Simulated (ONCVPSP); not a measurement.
**curium ONCV: all-electron and pseudo phase curves**

```json
{"Element": "curium", "Generator": "ONCVPSP 4.0.1", "Type": "optimised norm-conserving Vanderbilt (ONCV)", "Functional": "PBEsol", "Relativity": "scalar-relativistic", "Frozen core": "[Xe] 4f14 5d10", "Valence charge": "18", "Reference configuration": "5f8 6s2 6p6 7s2", "Partial waves": "6s+7s: rc 2.55 bohr, ncon 4, nbas 8, qcut 5.3 1/bohr, 2 projectors; 6p: rc 2.80 bohr, ncon 3, nbas 6, qcut 4.3 1/bohr, 1 projector; d scattering state at 0.07 Ha: rc 2.15 bohr, ncon 3, nbas 7, qcut 5 1/bohr, 1 projector; 5f: rc 1.80 bohr, ncon 5, nbas 10, qcut 11.2 1/bohr, 2 projectors, debl 2.6 Ha", "Local potential": "polynomial inside 1.50 bohr (lpopt 1, dvloc0 6 Ha)", "Core correction": "polynomial model core, fcfact 0.5"}
```

In the d channel the program set the typed energies aside and used 0.050 Ha.

The phase is arctan(r·R′/R) of the radial function R(r), unwrapped; energies in Ha, scanned from -3 to 5 Ha. A pole is an energy at which the radial function vanishes at the test radius. The pseudo phase is shifted by a multiple of π to meet the all-electron one at the reference energy, and phase errors are pseudo minus all-electron; the curves can meet again beyond the range given. Levels narrower than the energy grid can be missing from the lists of poles.

Problem. For each channel, where are the poles, and over which energies does the pseudopotential scatter like the atom?

Solution.

```
channel  radius (bohr)  reference energy (Ha)  poles, all-electron      poles, pseudo  unbroken range about the reference energy with phases within 0.05 rad  phase error 1 Ha above the reference energy (rad)
      s           2.59                  -0.14          -1.87, 2.11        -1.87, 2.07                                                              below 3.2                                             -0.001
      p           2.84                  -0.86          -0.72, 2.47  -0.72, 1.67, 4.70                                                              below 0.0                                             -0.104
      d           2.18                   0.05                 1.72               1.56                                                              below 2.0                                             -0.012
      f           1.82                  -0.11                 0.34               0.34                                                        the whole range                                             +0.000
```

Phases in the p channel:

| E (Ha) | all-electron | pseudo |
| --- | --- | --- |
| -2.98 | 1.385 | 1.385 |
| -2.54 | 1.361 | 1.361 |
| -2.10 | 1.324 | 1.324 |
| -1.66 | 1.253 | 1.252 |
| -1.22 | 0.977 | 0.972 |
| -0.78 | -1.495 | -1.496 |
| -0.34 | -1.807 | -1.819 |
| 0.10 | -2.087 | -2.170 |
| 0.54 | -3.133 | -3.703 |
| 0.98 | -4.261 | -4.460 |
| 1.42 | -4.522 | -4.647 |
| 1.86 | -4.628 | -4.762 |
| 2.30 | -4.692 | -4.927 |
| 2.74 | -4.743 | -5.989 |
| 3.18 | -4.798 | -7.551 |
| 3.62 | -4.876 | -7.725 |
| 4.06 | -5.056 | -7.794 |
| 4.50 | -6.111 | -7.837 |
| 4.94 | -7.459 | -7.874 |

The ONCVPSP run behind this took 4.7 s of wall time on one thread (processor not recorded).
